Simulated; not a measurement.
## Nudged elastic band run: CH$_{7}$BClGeN

Input file:

```yaml
crystal:
  periodic: [false, false, false]
  atoms:
    - { symbol: C, position_ang: [0.158344, 0.403092, 1.680635] }
    - { symbol: B, position_ang: [-0.822705, -0.382425, 0.722039] }
    - { symbol: Cl, position_ang: [-2.283667, -1.140134, 1.471918] }
    - { symbol: "N", position_ang: [-0.655353, -0.536504, -0.657752] }
    - { symbol: Ge, position_ang: [0.705363, 0.098741, -1.741601] }
    - { symbol: H, position_ang: [-0.37962, 1.214198, 2.178329] }
    - { symbol: H, position_ang: [1.026232, 0.832276, 1.176395] }
    - { symbol: H, position_ang: [0.518822, -0.260766, 2.470512] }
    - { symbol: H, position_ang: [-1.366968, -1.062248, -1.130039] }
    - { symbol: H, position_ang: [0.751339, 1.628778, -1.691208] }
    - { symbol: H, position_ang: [2.052608, -0.470563, -1.287578] }
    - { symbol: H, position_ang: [0.372803, -0.379544, -3.157749] }
basis:
  gaussian: { orbitals: def2-SVP }
hamiltonian:
  xc: hf
neb:
  order_check: false
  images: 5
  f_tol: 0.03
  max_iterations: 60
  initial_path: idpp
  final_atoms:
    - { symbol: C, position_ang: [0.13368075, 0.44638343, 1.67183554] }
    - { symbol: B, position_ang: [-0.87531961, -0.28897127, 0.70260375] }
    - { symbol: Cl, position_ang: [-2.41768691, -0.90170391, 1.42166495] }
    - { symbol: "N", position_ang: [-0.67314707, -0.50379013, -0.66439306] }
    - { symbol: Ge, position_ang: [0.77040991, -0.01656229, -1.71736238] }
    - { symbol: H, position_ang: [0.41633914, -0.22069479, 2.4902759] }
    - { symbol: H, position_ang: [-0.35420131, 1.31053988, 2.13015458] }
    - { symbol: H, position_ang: [1.04792714, 0.79218967, 1.18566918] }
    - { symbol: H, position_ang: [-1.40817223, -0.98732778, -1.14583997] }
    - { symbol: H, position_ang: [0.94284928, 1.50497426, -1.70834228] }
    - { symbol: H, position_ang: [2.05011889, -0.68136621, -1.20233025] }
    - { symbol: H, position_ang: [0.44440003, -0.50876986, -3.13003497] }
```

Launched with:

```bash
$ dft run input.yaml --threads 2 --pin off --max-ram 3072MiB --backend cpu --events-out ev --progress --plain --runs-dir out
```

Output, in part (warnings, iteration lines, the closing report on the highest movable image, with atoms numbered from 0):

```
NEB end point (image 0): max|allowed force component| = 8.837e-3 eV/Å (the criterion of neb.relax_end_points is 1.000e-2)
NEB end point (image 6): max|allowed force component| = 3.373e-3 eV/Å (the criterion of neb.relax_end_points is 1.000e-2)
NEB iter   1: max|band force component| = 9.934e-1 eV/Å  barrier→ = 0.0799 eV  barrier← = 0.0799 eV  Δτ_max = 0.0919 Å  (247 SCF iters)
NEB iter   2: max|band force component| = 2.914e-1 eV/Å  barrier→ = 0.0345 eV  barrier← = 0.0345 eV  CI = image 3  Δτ_max = 0.0448 Å  (167 SCF iters)
NEB iter   3: max|band force component| = 3.292e-1 eV/Å  barrier→ = 0.0305 eV  barrier← = 0.0305 eV  CI = image 3  Δτ_max = 0.0223 Å  (169 SCF iters)
NEB iter   4: max|band force component| = 6.637e-2 eV/Å  barrier→ = 0.0299 eV  barrier← = 0.0299 eV  CI = image 3  Δτ_max = 0.0041 Å  (167 SCF iters)
NEB iter   5: max|band force component| = 3.137e-2 eV/Å  barrier→ = 0.0297 eV  barrier← = 0.0298 eV  CI = image 3  Δτ_max = 0.0044 Å  (131 SCF iters)
NEB iter   6: max|band force component| = 1.114e-2 eV/Å  barrier→ = 0.0297 eV  barrier← = 0.0297 eV  CI = image 3  Δτ_max = 0.0000 Å  (307 SCF iters)
Total energy: -72261.43944113 eV, -2655.5589188986 hartree
Atom 0 at     0.034050     0.662112     1.588333 Å, force     0.000443     0.001981     0.002055 eV/Å
Atom 1 at    -0.998195    -0.078018     0.641327 Å, force     0.011142    -0.000084    -0.001544 eV/Å
Atom 2 at    -2.672618    -0.394608     1.238139 Å, force    -0.004869    -0.000312     0.001121 eV/Å
Atom 3 at    -0.685731    -0.510075    -0.653772 Å, force    -0.007036    -0.001426    -0.000055 eV/Å
Atom 4 at     0.913649    -0.352139    -1.572002 Å, force     0.001717     0.000997    -0.000388 eV/Å
Atom 5 at    -0.391262     0.919050     2.556952 Å, force    -0.001504    -0.000662    -0.000440 eV/Å
Atom 6 at     0.389455     1.585362     1.119960 Å, force     0.000666    -0.001152    -0.000820 eV/Å
Atom 7 at     0.913568     0.034007     1.761514 Å, force    -0.000354     0.000463    -0.001798 eV/Å
Atom 8 at    -1.424005    -0.966655    -1.155708 Å, force     0.001199     0.000167    -0.000128 eV/Å
Atom 9 at     1.285002     1.124871    -1.734935 Å, force    -0.000534     0.000408     0.001267 eV/Å
Atom 10 at     2.030018    -1.079038    -0.816167 Å, force    -0.000864     0.000024     0.001071 eV/Å
Atom 11 at     0.683265    -0.999968    -2.939739 Å, force    -0.000005    -0.000404    -0.000342 eV/Å
Dipole moment:     0.383651    -0.016258    -0.350942 e Å
```

The forces met the threshold. A vibrational analysis at the climbing image gives one clearly imaginary mode, 110i cm⁻¹: a first-order saddle point.

Final band (atoms are numbered from 1 in the order of the input):

```json
{"image": "0", "path coordinate (Å)": "0.00", "energy (eV)": "0.000", "dihedral H8–C1–B2–Cl3 (°)": "58"}
{"image": "1", "path coordinate (Å)": "0.60", "energy (eV)": "0.007", "dihedral H8–C1–B2–Cl3 (°)": "77"}
{"image": "2", "path coordinate (Å)": "1.19", "energy (eV)": "0.022", "dihedral H8–C1–B2–Cl3 (°)": "98"}
{"image": "3", "path coordinate (Å)": "1.79", "energy (eV)": "0.030", "dihedral H8–C1–B2–Cl3 (°)": "121"}
{"image": "4", "path coordinate (Å)": "2.38", "energy (eV)": "0.022", "dihedral H8–C1–B2–Cl3 (°)": "143"}
{"image": "5", "path coordinate (Å)": "2.97", "energy (eV)": "0.007", "dihedral H8–C1–B2–Cl3 (°)": "162"}
{"image": "6", "path coordinate (Å)": "3.56", "energy (eV)": "0.000", "dihedral H8–C1–B2–Cl3 (°)": "180"}
```

Time of the run: 43 s on 2 threads of AMD EPYC 9R45 96-Core Processor (Zen 5), with other jobs on the host, peak memory 0.34 GiB.
